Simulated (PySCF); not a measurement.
Isomers of C4H11AlO, from PySCF 2.14.0, PBE0-D3(BJ)/def2-SVP geometry optimisation, gas phase. One conformer each, no zero-point energy, no frequencies.

Problem. Which is lowest in electronic energy at this level?
A. `[CH2:1]=[CH:2][AlH2-:3][O+:4]([CH3:5])[CH3:6]` with C1–C2–Al3–O4 -105°, C2–Al3–O4–C5 52°: A = 4826, B = 1583, C = 1306 MHz, dipole 4.98 D
B. `[AlH3-:1][O+:2]1[CH2:3][CH2:4][CH2:5][CH2:6]1` with Al1–O2–C3–C4 -165°, O2–C3–C4–C5 32°, C3–C4–C5–C6 -39°, C4–C5–C6–O2 31°: A = 6124, B = 1791, C = 1512 MHz, dipole 6.25 D
C. `[CH3:1][CH2:2][CH2:3][CH2:4][O:5][AlH2:6]` with C1–C2–C3–C4 66°, C2–C3–C4–O5 -67°, C3–C4–O5–Al6 -31°, C4–O5–Al6–H 164° and -20°: A = 3798, B = 2080, C = 1539 MHz, dipole 1.51 D

Solution. C. That is `CCCC[O][AlH2]`, 24.2 kcal/mol below the next.

```json
{"SMILES": "CCCC[O][AlH2]", "mapped SMILES": "[CH3:1][CH2:2][CH2:3][CH2:4][O:5][AlH2:6]", "E (Eh)": "-476.09789", "relative (kcal/mol)": "0.0", "relative (kJ/mol)": "0.0", "dipole (D)": "1.51"}
{"SMILES": "[AlH3-][O+]1CCCC1", "mapped SMILES": "[AlH3-:1][O+:2]1[CH2:3][CH2:4][CH2:5][CH2:6]1", "E (Eh)": "-476.05926", "relative (kcal/mol)": "24.2", "relative (kJ/mol)": "101.4", "dipole (D)": "6.25"}
{"SMILES": "C=[CH][AlH2-][O+](C)C", "mapped SMILES": "[CH2:1]=[CH:2][AlH2-:3][O+:4]([CH3:5])[CH3:6]", "E (Eh)": "-476.02430", "relative (kcal/mol)": "46.2", "relative (kJ/mol)": "193.2", "dipole (D)": "4.98"}
```

Time and hardware: 3 timed runs behind this (PBE0-D3(BJ)/def2-SVP geometry optimisation; inputs of 17 atoms) took 2.3 to 4.2 min of wall time each, on one thread (processor not recorded).
